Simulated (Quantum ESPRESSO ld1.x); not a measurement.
C+, configuration [He] 2s2 2p1. All-electron calculation, Dirac Kohn-Sham, PBEsol, spin-unpolarised, spherical densities, point nucleus; open shells are shared between the two j in proportion to 2j + 1. Program: ld1.x of Quantum ESPRESSO 7.5.

Normalised radial functions P(r) = r R(r) (large component), r in bohr:

r	1s1/2	2p3/2
0.02348	0.5637	0.0038
0.02605	0.6159	0.0046
0.0289	0.6717	0.0056
0.03207	0.7313	0.0068
0.0353	0.7895	0.0082
0.03917	0.8560	0.0100
0.04347	0.9257	0.0122
0.04823	0.9984	0.0148
0.05352	1.0734	0.0179
0.05938	1.1502	0.0217
0.06589	1.2280	0.0262
0.07311	1.3055	0.0316
0.08113	1.3816	0.0380
0.0893	1.4493	0.0450
0.09909	1.5183	0.0539
0.1099	1.5809	0.0644
0.122	1.6351	0.0767
0.1354	1.6787	0.0911
0.1502	1.7095	0.1078
0.1667	1.7254	0.1271
0.1849	1.7242	0.1492
0.2052	1.7045	0.1743
0.2259	1.6686	0.2004
0.2506	1.6102	0.2319
0.2781	1.5317	0.2669
0.3086	1.4340	0.3052
0.3424	1.3193	0.3468
0.3799	1.1906	0.3913
0.4216	1.0520	0.4382
0.4678	0.9081	0.4867
0.519	0.7640	0.5359
0.5713	0.6354	0.5810
0.634	0.5054	0.6285
0.7034	0.3889	0.6732
0.7805	0.2885	0.7129
0.8661	0.2055	0.7454
0.961	0.1399	0.7684
1.066	0.0907	0.7802
1.183	0.0556	0.7790
1.313	0.0321	0.7637
1.445	0.0182	0.7369
1.604	0.0092	0.6946
1.779	0.0043	0.6396
1.974	0.0018	0.5743
2.191	0.0007	0.5017
2.431	0.0002	0.4255
2.697	0.0001	0.3496
2.993	0.0000	0.2777
3.321	0.0000	0.2126
3.656	0.0000	0.1602
4.056	0.0000	0.1128
4.501	0.0000	0.0754
4.994	0.0000	0.0476
5.541	0.0000	0.0282

1s1/2: eigenvalue -287.02 eV, 0 radial nodes, <r> = 0.271 bohr, 90 % of the charge inside 0.487 bohr. 2p3/2: eigenvalue -16.902 eV, 0 radial nodes, <r> = 1.51 bohr, 90 % of the charge inside 2.52 bohr.

Time and hardware: the run behind this took 0.59 s on one thread (processor not recorded).
